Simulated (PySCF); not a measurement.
Heavy-atom effects in In(NHMe2)Cl3 (SMILES C[NH](C)->[In]([Cl])([Cl])[Cl])

Bonds: In1-N2 2.283 Å, In1-Cl12 2.352 Å, In1-Cl13 2.348 Å, In1-Cl14 2.353 Å, N2-C3 1.466 Å, N2-C4 1.467 Å. N2 carries H5; C3 carries H6, H7, H8; C4 carries H9, H10, H11.

[PySCF 2.14 with density-fitted X2C routines: GIAO shieldings; PBE0/pcSseg-1 (x2c-TZVPall-2c with s functions decontracted on In, pcSseg-1 with s functions decontracted on Cl), no solvent, Gaussian nuclear model, structure from PBE0-D3(BJ)/def2-SVP]

Equivalent atoms are averaged.

Isotropic shieldings, scalar-relativistic X2C:
```json
{"atoms": "In1", "σ (ppm)": "3062"}
{"atoms": "Cl12/Cl13/Cl14", "σ (ppm)": "995.0"}
{"atoms": "N2", "σ (ppm)": "215.7"}
{"atoms": "C3/C4", "σ (ppm)": "147.1"}
{"atoms": "H5", "σ (ppm)": "30.02"}
{"atoms": "H6/H7/H8/H9/H10/H11", "σ (ppm)": "28.56"}
```

Problem. What does spin–orbit coupling add to each value?

Solution. 
```tsv
atoms	place against the nearest atom past Zn	spin change	σ, full (ppm)
In1	itself	+877	3940
Cl12/Cl13/Cl14	bonded	+33.1	1028.2
N2	bonded	0.0	215.7
C3/C4	2 bonds away	+0.6	147.7
H5	2 bonds away	+0.04	30.06
H6/H7/H8/H9/H10/H11	3 bonds away	+0.01	28.57
```

Spin change: spin–orbit X2C less spin-free X2C; at a heavy nucleus it also holds the spin-dependent field terms, which shield all compounds of the element alike (a few ppm at F already). Among H and C the largest spin change is at C3/C4 (2 bonds away): shielded by 0.6 ppm, so its chemical shift falls against a spin-free estimate.

Problem. How much does spin–orbit coupling lower the total energy, and what happens to the HOMO–LUMO gap?

Solution. With screened-nuclear spin–orbit coupling the energy falls by 19.7 eV, nearly all of it in the cores of the heavy atoms; the gap goes from 6.92 to 6.91 eV.

Run times: of two timed runs behind this (inputs of 14 atoms), the shorter took 60 s of wall time and the longer 2.8 min, on one thread of AMD EPYC 9R45. The hosts were shared with other jobs, which can slow a run.
